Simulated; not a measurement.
Mo(CH)(OH)3 (CH₄MoO₃). Charge 0, multiplicity 3. Geometry r2SCAN-D4/def2-SVP, that of the neutral singlet; atoms count from 1.

```xyz
9

Mo   -0.206   -0.254    0.170
C     0.759    0.936   -0.625
H     1.372    1.692   -1.129
O    -1.997    0.284   -0.068
H    -2.248    1.082   -0.550
O     0.325   -0.234    1.978
H     1.010    0.355    2.319
O     0.179   -1.891   -0.682
H     0.806   -1.970   -1.413
```

In the def2 sets Mo takes a core potential; there is no spin–orbit coupling. At PBE0-D4/def2-TZVP a singlet of charge 0 lies 3.41 eV below the triplet at the same geometry.

(1) Estimate the Mulliken populations from the PBE0/def2-TZVP orbitals of the program.

(2) Where does the spin sit?

(3) And the Mayer bond orders between bonded heavy atoms (over 0.3)?

Results:

(1) 
```
atom  charge (e)  spin (α − β)  d electrons
 Mo1        1.53          0.97         3.88
  C2       -0.51          0.96            –
  H3        0.17         -0.04            –
  O4       -0.74          0.02            –
  H5        0.34          0.03            –
  O6       -0.74          0.03            –
  H7        0.34          0.01            –
  O8       -0.74          0.03            –
  H9        0.34          0.00            –
```
Mulliken values and Mayer orders depend strongly on the basis.

(2) Summed by element: Mo 0.97, C 0.96, H 0.00, O 0.08, of 2 unpaired in all. Largest on single atoms: Mo1 0.97, C2 0.96, H3 -0.04.

(3) Mo1–C2 1.88 (1.73 Å); Mo1–O4 0.98 (1.88 Å); Mo1–O6 0.95 (1.88 Å); Mo1–O8 0.95 (1.88 Å).
